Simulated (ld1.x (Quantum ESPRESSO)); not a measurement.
**radium (Ra): excitation energies, all-electron against TM**

| Item | Value |
| --- | --- |
| Element | radium (Ra) |
| Generator | ld1.x (Quantum ESPRESSO) 7.5 |
| Type | norm-conserving Troullier–Martins (Kleinman–Bylander form) |
| Functional | LDA (PZ) |
| Relativity | scalar-relativistic |
| Frozen core | [Rn] |
| Valence charge | 2 |
| Reference configuration | 6d0 7s1 7p1 |
| Partial waves | 7s (bound): rc 3.85 bohr; 7p (bound): rc 4.20 bohr; 6d (bound, empty): rc 4.20 bohr |
| Local potential | all-electron potential smoothed inside 2.95 bohr (lloc = -1) |
| Core correction | a·sin(br)/r model core inside 3.65 bohr |

Energies are relative to the spin-unpolarised reference configuration 6d0 7s1 7p1; without spin polarisation the order of configurations can differ from experiment. Spin-polarised rows fill each open shell by Hund’s rule, majority spin first.

Question: Give the all-electron excitation energy and the error of the potential for: 6d0 7s2 7p0; 6d0 7s1 7p0; 6d0 7s1.5 7p0; 6d0 7s0 7p2; 6d1 7s0 7p0; 6d0 7s0 7p1; 6d1 7s1 7p0; 6d0 7s1 7p1 (spin-polarised); 6d0 7s1 7p0 (spin-polarised).

Answer:

| valence configuration | charge | ΔE all-electron (eV) | error AE − PS (meV) |
| --- | --- | --- | --- |
| 6d0 7s2 7p0 | 0 | -2.445 | -4.6 |
| 6d0 7s1 7p0 | +1 | 3.202 | -1.8 |
| 6d0 7s1.5 7p0 | +0.5 | -0.190 | -1.8 |
| 6d0 7s0 7p2 | 0 | 2.632 | -9.8 |
| 6d1 7s0 7p0 | +1 | 4.880 | -7.0 |
| 6d0 7s0 7p1 | +1 | 6.386 | -21 |
| 6d1 7s1 7p0 | 0 | -0.436 | -14 |
| 6d0 7s1 7p1 (spin-polarised) | 0 | -0.324 | +9.5 |
| 6d0 7s1 7p0 (spin-polarised) | +1 | 3.064 | +5.0 |

Note: ghost states, extra bound levels that the all-electron valence spectrum of the same l lacks: s at -29.4 eV, p at -7.4 eV. A true bound ghost makes a file unfit for plane-wave use.

Timing: the calculation behind this needed 1.8 s of wall time on one thread (processor not recorded).
